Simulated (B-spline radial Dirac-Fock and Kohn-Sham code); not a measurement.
**Mc 4f7/2: cross section and angular parameters**

System: the free moscovium atom in the configuration [Rn] 5f14 6d10 7s2 7p3 (predicted ground configuration); threshold 1139.6 eV (orbital energy of the model). Model: Dirac-Hartree-Slater photoionisation with a Latter tail; cross sections with all multipoles, angular parameters from the dipole term and its interference with E2. Program: a radial B-spline solver.

| hν (eV) | σ (kb) | β | γ | δ |
| --- | --- | --- | --- | --- |
| 1360 | 1430 | 0.414 | -0.038 | -0.011 |
| 1486.9 | 1140 | 0.399 | -0.069 | -0.019 |
| 1750 | 773 | 0.561 | -0.122 | -0.013 |
| 1990 | 561 | 0.698 | -0.137 | 0.003 |
| 3670 | 97.4 | 1.043 | 0.181 | 0.094 |
| 5340 | 29.0 | 1.074 | 0.588 | 0.152 |
| 5414.7 | 27.6 | 1.074 | 0.605 | 0.154 |
| 7200 | 10.3 | 1.041 | 0.974 | 0.210 |
| 8047.8 | 6.89 | 1.019 | 1.122 | 0.235 |
| 9251.7 | 4.14 | 0.986 | 1.309 | 0.270 |
| 9270 | ? | ? | ? | ? |
| 10600 | 2.49 | 0.951 | 1.495 | 0.309 |
| 11200 | 2.02 | 0.936 | 1.570 | 0.326 |
| 12000 | 1.55 | 0.916 | 1.664 | 0.349 |
| 12400 | 1.37 | 0.907 | 1.708 | 0.360 |

Question: Give the values at 9270 eV.

Answer: σ = 4.11 kb, β = 0.986, γ = 1.312, δ = 0.271.

Values without a named source are computed, but for edge energies of neutral atoms, which are taken from tables.
